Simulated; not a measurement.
Fl I, 114 electrons, occupied as [Rn] 5f14 6d10 7s2 7p2 (a chosen configuration; the ground configuration is not known). Method: scalar-relativistic Kohn-Sham, SCAN, spin-polarised, spherical densities, finite nucleus; open shells are filled with parallel spins first (spin-orbit coupling, left out, can overturn this in heavy ions); meta-GGA in the generalised Kohn-Sham scheme; Fermi nuclear charge, rms radius 6.1 fm (estimated from 0.836 A^(1/3) + 0.57 fm); computed with a radial shooting solver on a logarithmic mesh with Libxc functionals.

Unscreened Slater integrals over Kohn-Sham orbitals (cm^-1). They are taken over the spin-up orbitals.

integral    value
F0(7p,7p)   56048
F2(7p,7p)   29799
F0(7p,7s)   66503
G1(7p,7s)   30396
F0(7p,6d)   70004
F2(7p,6d)   21885
G1(7p,6d)  9827.5
G3(7p,6d)  7631.0
F0(7p,6p)   72005
F2(7p,6p)   14796
G0(7p,6p)  2031.7
G2(7p,6p)  2839.6
F0(7s,7s)   90241
F0(7s,6d)  102520
G2(7s,6d)   34454
F0(7s,6p)  109670
G1(7s,6p)   12661
F0(6d,6d)  127830
F2(6d,6d)   68051
F4(6d,6d)   45711
F0(6d,6p)  146070
F2(6d,6p)   72529
G1(6d,6p)   81867
G3(6d,6p)   51798
F0(6p,6p)  178010
F2(6p,6p)   97996

Derived for the open shells (J is the average intra-shell exchange parameter used in DFT+U). 7p: J = F2/5 = 5960 cm^-1.

Time and hardware: the run behind this took 3.1 s of wall time on one thread (processor not recorded).
